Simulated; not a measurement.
Pu LXXXV, 10 electrons, occupied as [Ne] (the NIST ground configuration).

Method: scalar-relativistic Kohn-Sham, exchange-only LDA, spin-polarised, spherical densities, point nucleus; computed with a radial shooting solver on a logarithmic mesh with Libxc functionals.

Energy parts (eV):
total: -517773.34
kinetic: 655230.35
electron-nucleus: -1198057.09
Hartree: 29752.81
exchange: -4699.42

Orbitals (lengths in bohr, moments of r in powers of bohr):
| orbital | occ. | eigenvalue (eV) | <r^4> |
|---|---|---|---|
| 1s | 2 | -131175.7 | 1.732e-07 |
| 2s | 2 | -31420.69 | 0.00002209 |
| 2p | 6 | -27399.03 | 0.00002003 |

The highest occupied level is 2p at -27399 eV. The density falls to 0.001 e/bohr^3 at r = 0.25 bohr.

The run behind this took 0.08 s on one thread (processor not recorded).
